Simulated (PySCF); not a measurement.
Isomers of C7H9F3O, mass 166.061 u with the commonest isotopes. Method: PBE0/pcSseg-1 in PySCF (dipole) on a GFN2-xTB geometry, gas phase. One conformer each, none proved a minimum here; rigid rotors.

Question: Order these by out-of-plane moment Σ m c² = (Ia + Ib − Ic)/2, smallest first.
A. `[F:1][CH:2]([F:3])[C@@H:4]1[C@H:5]2[O:6][C@H:7]2[CH2:8][CH2:9][C@H:10]1[F:11]` with F1–C2–C4–C5 55°, C2–C4–C5–O6 157°, C4–C5–O6–C7 112°, C5–O6–C7–C8 -111°, O6–C7–C8–C9 45°
B. `[CH2:1]=[CH:2][C:3](=[CH2:4])[C@H:5]([O:6][CH3:7])[C:8]([F:9])([F:10])[F:11]` with C1–C2–C3–C4 174°, C2–C3–C5–O6 -147°, C3–C5–O6–C7 168°
C. `[CH2:1]=[CH:2][CH2:3]/[C:4](=[CH:5]\[C:6]([F:7])([F:8])[F:9])[CH2:10][OH:11]` with C1–C2–C3–C4 108°, C2–C3–C4–C5 -108°, C3–C4–C10–O11 169°, C4–C10–O11–H -63°
D. `[CH3:1][C@@:2]1([C:3](=[O:4])[F:5])[CH2:6][CH2:7][C@@H:8]([F:9])[C@H:10]1[F:11]` with C1–C2–C3–O4 -124°, C1–C2–C6–C7 164°, C2–C6–C7–C8 -31°, C6–C7–C8–F9 -110°, C7–C8–C10–F11 -102°
E. `[CH3:1][O:2][C@@H:3]1[CH2:4]/[C:5](=[CH:6]/[CH:7]([F:8])[F:9])[C@@H:10]1[F:11]` with C1–O2–C3–C4 180°, C5–C6–C7–F8 -87°

Answer: E (67.98 u·Å²), C (69.83 u·Å²), A (80.54 u·Å²), D (107.79 u·Å²), B (130.86 u·Å²).

Question: Order these by radius of gyration √(Σ m r²/M), largest first.
A. `[F:1][CH:2]([F:3])[C@@H:4]1[C@H:5]2[O:6][C@H:7]2[CH2:8][CH2:9][C@H:10]1[F:11]` with F1–C2–C4–C5 55°, C2–C4–C5–O6 157°, C4–C5–O6–C7 112°, C5–O6–C7–C8 -111°, O6–C7–C8–C9 45°
B. `[O:1]=[C:2]([CH:3]1[CH2:4][CH2:5][CH2:6][CH2:7]1)[C:8]([F:9])([F:10])[F:11]` with O1–C2–C3–C4 19°, C2–C3–C4–C5 -104°, C3–C4–C5–C6 -35°, C4–C5–C6–C7 42°, C5–C6–C7–C3 -34°
C. `[CH2:1]=[CH:2][CH2:3]/[C:4](=[CH:5]\[C:6]([F:7])([F:8])[F:9])[CH2:10][OH:11]` with C1–C2–C3–C4 108°, C2–C3–C4–C5 -108°, C3–C4–C10–O11 169°, C4–C10–O11–H -63°
D. `[CH3:1][O:2][C@@H:3]1[CH2:4]/[C:5](=[CH:6]/[CH:7]([F:8])[F:9])[C@@H:10]1[F:11]` with C1–O2–C3–C4 180°, C5–C6–C7–F8 -87°
E. `[CH2:1]=[CH:2][C:3](=[CH2:4])[C@H:5]([O:6][CH3:7])[C:8]([F:9])([F:10])[F:11]` with C1–C2–C3–C4 174°, C2–C3–C5–O6 -147°, C3–C5–O6–C7 168°

Answer: D (2.568 Å), C (2.375 Å), B (2.289 Å), A (2.178 Å), E (2.142 Å).

Question: Order these by rotational constant B, largest first.
A. `[CH2:1]=[CH:2][C:3](=[CH2:4])[C@H:5]([O:6][CH3:7])[C:8]([F:9])([F:10])[F:11]` with C1–C2–C3–C4 174°, C2–C3–C5–O6 -147°, C3–C5–O6–C7 168°
B. `[CH2:1]=[CH:2][CH2:3]/[C:4](=[CH:5]\[C:6]([F:7])([F:8])[F:9])[CH2:10][OH:11]` with C1–C2–C3–C4 108°, C2–C3–C4–C5 -108°, C3–C4–C10–O11 169°, C4–C10–O11–H -63°
C. `[O:1]=[C:2]([CH:3]1[CH2:4][CH2:5][CH2:6][CH2:7]1)[C:8]([F:9])([F:10])[F:11]` with O1–C2–C3–C4 19°, C2–C3–C4–C5 -104°, C3–C4–C5–C6 -35°, C4–C5–C6–C7 42°, C5–C6–C7–C3 -34°
D. `[CH3:1][O:2][C@@H:3]1[CH2:4]/[C:5](=[CH:6]/[CH:7]([F:8])[F:9])[C@@H:10]1[F:11]` with C1–O2–C3–C4 180°, C5–C6–C7–F8 -87°

Answer: A (960.9 MHz), B (881.4 MHz), C (700.2 MHz), D (525.9 MHz).

```tsv
SMILES	point group	Ia (u·Å²)	Ib (u·Å²)	Ic (u·Å²)	κ	μa (D)	μb (D)	μc (D)
C=CC(=C)[C@H](OC)C(F)(F)F	C1	366.52	525.93	630.72	-0.45	0.37	1.18	1.32
C=CC/C(=C\C(F)(F)F)CO	C1	433.12	573.40	866.84	0.02	2.39	0.07	1.31
CO[C@@H]1C/C(=C/C(F)F)[C@@H]1F	C1	202.52	960.93	1027.49	-0.97	3.09	0.94	1.31
FC(F)[C@@H]1[C@H]2O[C@H]2CC[C@H]1F	C1	339.58	528.77	707.27	-0.38	1.60	0.51	1.40
O=C(C1CCCC1)C(F)(F)F	C1	228.26	721.79	789.46	-0.92	2.55	1.44	1.03
C[C@@]1(C(=O)F)CC[C@@H](F)[C@H]1F	C1	286.79	576.75	647.96	-0.80	0.90	0.40	1.50
```

Cost: 6 timed runs behind this (PBE0/pcSseg-1 NMR shielding; inputs of 20 atoms) took 37 s to 2.5 min of wall time each (median 47 s), on one thread of Arm Neoverse V2 (where recorded). Some hosts were shared, so the times are rough.
